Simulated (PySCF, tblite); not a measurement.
Compound: C₄H₉NO₂Si₂.
Structure used (GFN2-xTB), in Å, numbered top down from 1:
```
atom  x, y, z in Å
Si1    2.563    0.618   -0.017
C2     1.647   -0.982    0.492
C3     0.442   -1.160   -0.335
N4     0.352   -2.014   -1.318
O5    -0.874   -1.880   -1.883
C6    -1.554   -0.921   -1.235
C7    -0.776   -0.413   -0.237
O8    -1.015    0.552    0.658
Si9   -2.330    1.479    0.919
H10    2.892    0.540   -1.439
H11    3.777    0.700    0.797
H12    1.709    1.777    0.240
H13    1.353   -0.911    1.539
H14    2.294   -1.848    0.367
H15   -2.547   -0.701   -1.569
H16   -1.802    2.280    2.009
H17   -3.476    0.644    1.283
H18   -2.663    2.246   -0.282
```

Theory: PBE0/pcSseg-1 in PySCF (dipole) on a GFN2-xTB geometry, gas phase.

Masses are those of the commonest isotopes; rigid-rotor values at the optimised geometry. The values belong to one conformer with, in the numbering `[SiH3:1][CH2:2][c:3]1[n:4][o:5][cH:6][c:7]1[O:8][SiH3:9]`, Si1–C2–C3–N4 104°, C6–C7–O8–Si9 1°.

(1) Give the principal moments of inertia and the rotational constants in cm⁻¹.

(2) What kind of rotor is it?

(3) What does the inertial defect say?

(4) Which types of transition are allowed, and where do some lines up to J = 5 fall?

(5) Estimate the classical rotational partition function at 50 K, 200 K and 500 K.

## Answers

(1) Ia = 364.40, Ib = 556.41, Ic = 850.61 u·Å²; 505379 MHz·u·Å²/I gives 1387, 908.3 and 594.1 MHz, that is A = 0.04626, B = 0.03030, C = 0.01982 cm⁻¹.

(2) An asymmetric top. Ray's parameter κ = (2B − A − C)/(A − C) = -0.207; −1 is the prolate and +1 the oblate limit.

(3) Not planar: Δ = Ic − Ia − Ib = -70.20 u·Å². For a rigid frame Δ = −2 Σ m c², so Σ m c² = 35.10 u·Å² lies off the ab plane: 11.54 from hydrogen and 23.56 from heavier atoms. The atom farthest from that plane is 1.75 Å away.

(4) The dipole components are |μa| = 2.66 D, |μb| = 2.20 D, |μc| = 0.11 D. The squared components, which scale the intensities, stand as 1.00 : 0.69 : 0.00 (a : b : c). Some lines, for components of 0.1 D or more:

```
type  branch         J(Ka,Kc)    MHz  lower level (cm⁻¹)
   c       Q  1(1,1) ← 1(0,1)    479               0.050
   b       Q  1(1,0) ← 1(0,1)    793               0.050
   c       R  1(1,0) ← 0(0,0)   2295               0.000
   b       Q  4(3,1) ← 4(2,2)   2466               0.623
   b       Q  4(1,3) ← 4(0,4)   3014               0.461
   a       R  2(1,1) ← 1(1,0)   3319               0.077
   b       R  3(1,3) ← 2(0,2)   4251               0.147
   c       R  3(1,2) ← 2(0,2)   6109               0.147
   a       R  4(3,2) ← 3(3,1)   6175               0.494
   c       R  3(3,1) ← 2(2,1)   7746               0.235
   a       R  5(3,2) ← 4(3,1)   8107               0.705
   a       R  5(2,3) ← 4(2,2)   8282               0.623
   c       R  4(1,3) ← 3(0,3)   8307               0.284
   b       R  5(3,3) ← 4(2,2)   9994               0.623
   b       R  4(2,2) ← 3(1,3)  10030               0.288
   c       R  4(4,0) ← 3(3,0)  10467               0.494
   c       R  5(1,4) ← 4(0,4)  10604               0.461
   c       R  5(2,4) ← 4(1,4)  10881               0.462
   c       R  5(3,3) ← 4(2,3)  11194               0.583
   c       R  5(5,0) ← 4(4,0)  13250               0.844
   b       R  5(5,0) ← 4(4,1)  13255               0.843
```

(5) Point group C1, symmetry number σ = 1; q = (√π/σ)·√((kT/h)³/(ABC)), k/h = 20836.6 MHz/K: 68900 at 50 K, 551000 at 200 K, 2180000 at 500 K.

Its GFN2-xTB frequencies are all real (lowest 32 cm⁻¹). Constants of a rigid frame at the computed geometry: no zero-point averaging, no centrifugal distortion. A rigid rotor knows nothing of internal rotation, which can split or shift real lines. Quadrupole hyperfine structure (14N) is left out.

On Arm Neoverse N1, one thread, on a shared host, this took 79 s wall and 0.87 GiB of memory at its peak. This is the PBE0/pcSseg-1 job that gave the dipole, with the shieldings it also computed.
